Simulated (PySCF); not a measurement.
## InAt, PBE0: how much the basis matters

PySCF, UKS reference; singlet, unpaired electrons none; De to In + At without counterpoise correction.

```tsv
basis	relativity	functions	Re (Å)	ωe (cm⁻¹)	De (eV)	μ (D)
cc-pVDZ-PP	scalar-relativistic core potentials	46	2.874	153	3.41	-3.43
def2-SVP	scalar-relativistic core potentials	52	2.873	153	3.41	-3.39
def2-SVPD	scalar-relativistic core potentials	67	2.879	151	3.43	-3.52
```

Problem. How does each smaller set differ from the one with most functions, def2-SVPD?

Solution. cc-pVDZ-PP: -0.5 pm, +1.3 % in ωe, -0.02 eV in De; def2-SVP: -0.6 pm, +1.3 % in ωe, -0.02 eV in De. All at PBE0; the set with most functions is neither the basis-set limit nor always the best.

A positive dipole means In(−)At(+). These are scalar-relativistic numbers at best; spin–orbit coupling would shift them, the dissociation energy most.
